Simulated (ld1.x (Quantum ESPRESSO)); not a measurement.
**PBE PAW dataset for neodymium (Nd), scalar-relativistic all-electron reference.**

Input for ld1.x (Quantum ESPRESSO) 7.5:

```
&input
   title='Nd', zed=60., rel=1, dft='PBE', iswitch=3,
   config='[Xe] 4f4 5d0 6s1 6p0',
   nld=4, rlderiv=3.40, eminld=-5.0, emaxld=5.0, deld=0.02
 /
 &inputp
   pseudotype=3, lpaw=.true., tm=.true., lloc=-1, rcloc=2.45,
   nlcc=.true., new_core_ps=.true.,
   which_augfun='BESSEL', rmatch_augfun=0.80,
   file_pseudopw='Nd.UPF', file_wfcaegen='ae.wfc', file_wfcncgen='nc.wfc', file_beta='beta', file_chi='chi', file_wfcusgen='us.wfc'
 /
8
5S  1  0   2.00   0.00  1.90  2.45  0.0
6S  2  0   1.00   0.00  1.90  2.45  0.0
5P  2  1   6.00   0.00  2.25  2.90  0.0
6P  3  1   0.00   0.00  2.25  2.90  0.0
5D  3  2   0.00   0.00  2.90  3.15  0.0
5D  3  2   0.00   0.30  2.90  3.15  0.0
4F  4  3   4.00   0.00  1.05  1.15  0.0
4F  4  3   0.00   1.45  1.05  1.15  0.0
 &test
   configts(1)='4f4 5s2 5p6 5d0 6s1 6p0'
 /
```

Command:

```bash
ld1.x < Nd.in > Nd.out
```

Resulting log (shortened: banner, matrices, multipoles, cross overlaps and the repeated all-electron block are left out):

```
Program LD1 v.7.5
     --------------------------- All-electron run ----------------------------

     Nd
     scalar relativistic calculation

     atomic number is 60.00
     dft =PBE   lsd =0 sic =0 latt =0  beta=0.20 tr2=1.0E-14
     Exchange-correlation= PBE
                           (   1   4   3   4   0   0   0)
     mesh =1257 r(mesh) = 100.04854 a.u. xmin = -7.00 dx = 0.01250
     1 Ry =  13.60569312 eV, c = 137.03599908

     n l     nl                  e(Ry)          e(Ha)          e(eV)
     1 0     1S 1( 2.00)     -3190.5549     -1595.2774    -43409.7107
     2 0     2S 1( 2.00)      -516.4120      -258.2060     -7026.1430
     2 1     2P 1( 6.00)      -461.6637      -230.8319     -6281.2553
     3 0     3S 1( 2.00)      -112.3743       -56.1872     -1528.9308
     3 1     3P 1( 6.00)       -95.1109       -47.5555     -1294.0500
     4 0     4S 1( 2.00)       -22.6932       -11.3466      -308.7566
     4 1     4P 1( 6.00)       -17.0406        -8.5203      -231.8491
     3 2     3D 1(10.00)       -71.1724       -35.5862      -968.3496
     5 0     5S 1( 2.00)        -3.4126        -1.7063       -46.4304
     5 1     5P 1( 6.00)        -2.0611        -1.0305       -28.0426
     4 2     4D 1(10.00)        -9.0082        -4.5041      -122.5626
     4 3     4F 1( 4.00)        -0.5621        -0.2810        -7.6474
     5 2     5D 1( 0.00)        -0.5376        -0.2688        -7.3143
     6 0     6S 1( 1.00)        -0.6026        -0.3013        -8.1982
     6 1     6P 1( 0.00)        -0.3850        -0.1925        -5.2381

     final scf error:  9.6E-16 reached in  33 iterations

     Etot =  -19247.549946 Ry,   -9623.774973 Ha, -261876.257938 eV

     Ekin =   20486.698165 Ry,   10243.349082 Ha,  278735.728334 eV
     Encl =  -46723.053024 Ry,  -23361.526512 Ha, -635699.521218 eV
     Eh   =    7432.799681 Ry,    3716.399840 Ha,  101128.391498 eV
     Exc  =    -443.994767 Ry,    -221.997384 Ha,   -6040.856552 eV

     normalization and overlap integrals

     s(1S/1S) =  1.000000  <r> =   0.0236  <r2> =    0.0008  r(max) =   0.0151
     s(2S/2S) =  1.000000  <r> =   0.1010  <r2> =    0.0120  r(max) =   0.0857
     s(2P/2P) =  1.000000  <r> =   0.0888  <r2> =    0.0096  r(max) =   0.0693
     s(3S/3S) =  1.000000  <r> =   0.2663  <r2> =    0.0810  r(max) =   0.2449
     s(3P/3P) =  1.000000  <r> =   0.2645  <r2> =    0.0811  r(max) =   0.2389
     s(4S/4S) =  1.000000  <r> =   0.6073  <r2> =    0.4161  r(max) =   0.5659
     s(4P/4P) =  1.000000  <r> =   0.6432  <r2> =    0.4704  r(max) =   0.5875
     s(3D/3D) =  1.000000  <r> =   0.2417  <r2> =    0.0688  r(max) =   0.1956
     s(5S/5S) =  1.000000  <r> =   1.4726  <r2> =    2.4391  r(max) =   1.3240
     s(5P/5P) =  1.000000  <r> =   1.7241  <r2> =    3.3751  r(max) =   1.5003
     s(4D/4D) =  1.000000  <r> =   0.7071  <r2> =    0.5804  r(max) =   0.6176
     s(4F/4F) =  1.000000  <r> =   1.1066  <r2> =    1.7057  r(max) =   0.6657
     s(5D/5D) =  1.000000  <r> =   2.8716  <r2> =    9.8251  r(max) =   2.1558
     s(6S/6S) =  1.000000  <r> =   4.0200  <r2> =   18.1439  r(max) =   3.5543
     s(6P/6P) =  1.000000  <r> =   5.0968  <r2> =   29.1621  r(max) =   4.5071

     ------------------------ End of All-electron run ------------------------

     --------------------- Generating PAW atomic setup --------------------

      Generating local potential from pseudized AE potential:
      Matching radius rcloc =   2.4500

      Local pseudo, rcloc= 2.474 Estimated cut-off energy=     3.93 Ry

      Computing core charge for nlcc:

       r > 0.99 : true rho core
      Core charge pseudized with two Bessel functions
      Integrated core pseudo-charge :  23.52
      Wfc-us  5S rcutus= 2.474  Estimated cut-off energy=     9.14 Ry
      Wfc-us  6S rcutus= 2.474  Estimated cut-off energy=    18.56 Ry
      Wfc-us  5P rcutus= 2.874  Estimated cut-off energy=    10.45 Ry
      Wfc-us  6P rcutus= 2.874  Estimated cut-off energy=    19.57 Ry
      Wfc-us  5D rcutus= 3.176  Estimated cut-off energy=    11.40 Ry
      Wfc-us  5D rcutus= 3.176  Estimated cut-off energy=    18.50 Ry
      Wfc-us  4F rcutus= 1.140  Estimated cut-off energy=   120.21 Ry
      Wfc-us  4F rcutus= 1.140  Estimated cut-off energy=   137.43 Ry

     Required augmentation: BESSEL   radius:    0.800000
     Suggested rho cutoff for augmentation: 239.73 Ry

     Estimated PAW energy = -536.538390 Ryd

     ------------------- End of pseudopotential generation -------------------

     Computing logarithmic derivative in   3.40221
     Computing logarithmic derivative in   3.40221
     Computing the partial wave expansion
     R is outside the sphere for l=    0 j= 0.00
     R is outside the sphere for l=    0 j= 0.00
     R is outside the sphere for l=    1 j= 0.00
     R is outside the sphere for l=    1 j= 0.00
     R is outside the sphere for l=    2 j= 0.00
     R is outside the sphere for l=    2 j= 0.00
     R is outside the sphere for l=    3 j= 0.00
     R is outside the sphere for l=    3 j= 0.00

     ---------------------- Testing the pseudopotential ----------------------

     Nd
     scalar relativistic calculation

     atomic number is 60.00   valence charge is 14.00
     dft = SLA  PW   PBX  PBC   lsd =0 sic =0 latt =0  beta=0.20 tr2=1.0E-14
     mesh =1257 r(mesh) = 100.04854 xmin = -7.00 dx = 0.01250

     n l     nl             e AE (Ry)        e PS (Ry)    De AE-PS (Ry)
     4 3     4F   1( 4.00)       -0.56207       -0.56211        0.00004
     1 0     5S   1( 2.00)       -3.41257       -3.41257       -0.00000
     2 1     5P   1( 6.00)       -2.06109       -2.06111        0.00002
     3 2     5D   1( 0.00)       -0.53759       -0.53760        0.00001
     2 0     6S   1( 1.00)       -0.60255       -0.60255       -0.00001
     3 1     6P   1( 0.00)       -0.38499       -0.38498       -0.00001

     eps = 8.3E-15  iter = 12

     Etot =  -19247.549946 Ry,   -9623.774973 Ha, -261876.257938 eV
     Etotps =  -536.538387 Ry,    -268.269194 Ha,   -7299.976643 eV

     Ekin =     220.831261 Ry,     110.415630 Ha,    3004.562363 eV
     Encl =    -408.811058 Ry,    -204.405529 Ha,   -5562.157796 eV
     Ehrt =      95.436006 Ry,      47.718003 Ha,    1298.473006 eV
     Ecxc =    -443.994596 Ry,    -221.997298 Ha,   -6040.854217 eV
     (Ecc =     -73.649921 Ry,     -36.824961 Ha,   -1002.058225 eV)

     ---------------------- End of pseudopotential test ----------------------
```

The ghost test of this file was not conclusive. Its overlap operator is not positive definite in a basis up to 400 Ry (lowest eigenvalue p -0.34, d -0.33), so the file is unfit for use: the generalised eigenproblem breaks down once the basis is large enough, and its test numbers describe a broken file.

Generation and configuration tests took about 3 s on one core of a shared server CPU.
